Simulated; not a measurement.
Isolated molecules relaxed with PBE0-D4/def2-TZVP; ΔE leaves out vibrations. CCSD(T)/CBS adds triple-zeta CCSD(T) − MP2 to the extrapolated MP2 energy (def2 sets, frozen cores). Functionals use def2-TZVPP. B3LYP here is the variant with VWN-RPA as its local correlation; programs differ in this. For Ge outer-core shells are correlated without core-valence functions, which leaves a few kJ/mol of doubt a bond. Scalar relativity is left out up to krypton. Each species was taken in one conformer, which may not be the lowest.

Consider the redistribution: `C[O][GeH]([Cl])[O]C` + `[SH][Zn][SH]` → `C[O][GeH]([SH])[O]C` + `[SH][Zn][Cl]`.

```csv
level,ΔE (kJ/mol),difference from CCSD(T)/CBS
PBE-D4,-2.9,4.6
r2SCAN-D4,-3.4,4.1
PBE0-D4,-4.6,2.9
B3LYP-D4,-4.1,3.4
ωB97X-V,-5.8,1.7
ωB97M-V,-4.6,2.9
B2PLYP,-3.5,4.0
PBE,-1.8,5.7
r2SCAN,-2.9,4.6
PBE0,-3.6,3.9
B3LYP,-2.5,5.0
HF/def2-TZVPP,-6.7,0.8
MP2/def2-TZVPP,-4.3,3.2
SCS-MP2/def2-TZVPP,-4.9,2.6
CCSD/def2-TZVPP,-6.4,1.1
CCSD(T)/def2-TZVPP,-6.0,1.5
HF/def2-QZVPP,-7.5,0.0
MP2/def2-QZVPP,-5.4,2.1
SCS-MP2/def2-QZVPP,-5.8,1.7
HF/CBS(def2),-7.6,-0.1
MP2/CBS(def2),-5.8,1.7
CCSD/CBS(def2),-7.9,-0.4
CCSD(T)/CBS,-7.5,0
```

Largest T1 diagnostic among the species: 0.014.

CCSD(T)/CBS has its own doubt, a few kJ/mol and more with outer-core shells, so smaller differences from it don't rank the levels.

Wall-clock times of runs on species here (4 to 14 atoms): PBE0-D4/def2-TZVPP single point (4 runs), 1.2 to 6.5 s each on 2 to 4 threads, plus one NVIDIA H100 GPU for 2 of the runs; PBE0-D4/def2-TZVP vibrational analysis (2 runs), 20 s to 2.1 min each on 2 to 4 threads. They ran on AMD EPYC 7R13 or Arm Neoverse V2 (where recorded). Some hosts and some GPUs were shared with other jobs. The program was a development build.
